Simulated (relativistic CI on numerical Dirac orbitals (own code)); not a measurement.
## Line list: Electric-dipole lines, Mt68+

These numbers are calculated, not measured: Dirac-Coulomb-Breit CI, KLI orbitals optimised for each configuration, QED by a radiative potential, unscaled Slater integrals (own radial code, finite nucleus).

Configurations in the expansion (outside the closed core [Ar] 3d10): 4s2 4p6 4d5, 4s2 4p6 4d4 4f, 4s2 4p5 4d6, 4s 4p6 4d5 4f, 4p6 4d7, 4p5 4d8, 4s2 4p6 4d3 5s2, 4s2 4p6 4d2 4f 5s2, 4s 4p6 4d3 4f 5s2. Double excitations out of closed p, d and f shells are left out; levels of such configurations are missing from the list, as are those of other unlisted configurations, and high levels can miss mixing partners.

```csv
λ vac (nm),Lower,Upper,A (s⁻¹),log gf,S velocity/length
2.2632,4s2 4p6 4d5 2D_5/2 [1],4s2 4p6 4d4 4f 2F°_5/2 [83],1.38e+13,0.80,0.74
2.2747,4s2 4p6 4d5 2D_5/2 [1],4s2 4p6 4d4 4f 4P°_3/2 [82],1.14e+13,0.55,0.76
2.2959,4s2 4p6 4d5 2D_5/2 [1],4s2 4p6 4d4 4f 2G°_7/2 [75],5.15e+12,0.51,0.77
2.2969,4s2 4p6 4d5 6S_5/2 [2],4s2 4p6 4d4 4f 4F°_7/2 [197],2.83e+12,0.25,0.77
2.3120,4s2 4p6 4d5 2D_5/2 [1],4s2 4p6 4d4 4f 4D°_7/2 [71],5.31e+12,0.53,0.76
2.3284,4s2 4p6 4d5 4G_7/2 [3],4s2 4p6 4d4 4f 4G°_9/2 [198],3.51e+12,0.45,0.77
2.3310,4s2 4p6 4d5 4G_7/2 [3],4s2 4p6 4d4 4f 4F°_7/2 [197],2.83e+12,0.27,0.73
2.3334,4s2 4p6 4d5 2H_11/2 [4],4s2 4p6 4d4 4f 2H°_11/2 [200],2.80e+12,0.44,0.76
2.3340,4s2 4p6 4d5 2H_11/2 [4],4s2 4p6 4d4 4f 4G°_9/2 [198],2.23e+12,0.26,0.74
2.3385,4s2 4p6 4d5 4G_7/2 [3],4s2 4p6 4d4 4f 4F°_9/2 [195],1.21e+12,0.00,0.77
2.3513,4s2 4p6 4d5 2G_9/2 [6],4s2 4p6 4d4 4f 2H°_11/2 [200],4.02e+12,0.60,0.78
2.3546,4s2 4p6 4d5 2G_9/2 [6],4s2 4p6 4d4 4f 4F°_7/2 [197],2.11e+12,0.15,0.74
2.4487,4s2 4p6 4d5 6S_5/2 [2],4s2 4p6 4d4 4f 4D°_7/2 [162],1.87e+12,0.13,0.74
2.4732,4s2 4p6 4d5 2H_11/2 [4],4s2 4p6 4d4 4f 2G°_9/2 [165],1.63e+12,0.17,0.70
2.6646,4s2 4p6 4d5 2H_11/2 [4],4s2 4p5 4d6 2G°_9/2 [123],1.02e+12,0.03,0.72
2.7009,4s2 4p6 4d5 2H_11/2 [4],4s2 4p5 4d6 2H°_11/2 [115],8.06e+11,0.02,0.74
2.7106,4s2 4p6 4d5 4G_7/2 [3],4s2 4p5 4d6 4G°_7/2 [111],8.68e+11,-0.12,0.73
2.7627,4s2 4p6 4d5 6S_5/2 [2],4s2 4p5 4d6 6D°_7/2 [97],7.93e+11,-0.14,0.74
2.7994,4s2 4p6 4d5 4G_7/2 [3],4s2 4p5 4d6 4F°_9/2 [100],7.44e+11,-0.06,0.76
3.0445,4s2 4p6 4d5 2H_11/2 [4],4s2 4p6 4d4 4f 2I°_13/2 [78],6.61e+11,0.11,0.71
```

Terms are leading LS components. Brackets give the number of a level in order of energy, since labels repeat. The list gives strong lines, with weight on those to low levels, among the lowest 200 of 1946 levels, so that lines to higher ones, which can be the strongest, are missing. Levels whose partners in the same complex of configurations lie outside the list can be far off, and so can their lines. Rates are taken at the computed energies, electric ones in the length gauge. A velocity-to-length ratio far from 1 marks an uncertain rate.

At this charge energies of transitions that change n are usually good to better than 1 %, and those within a shell (Δn = 0) to a few per cent.

LS names give the leading component of a level, which can be under half, so a name can repeat, a term be missing and a line seem to break the LS rules.

Run time: the calculation behind this took 2.2 s of wall time on one thread of Intel Xeon Platinum 8488C (Sapphire Rapids). The host was shared, so the time is rough.
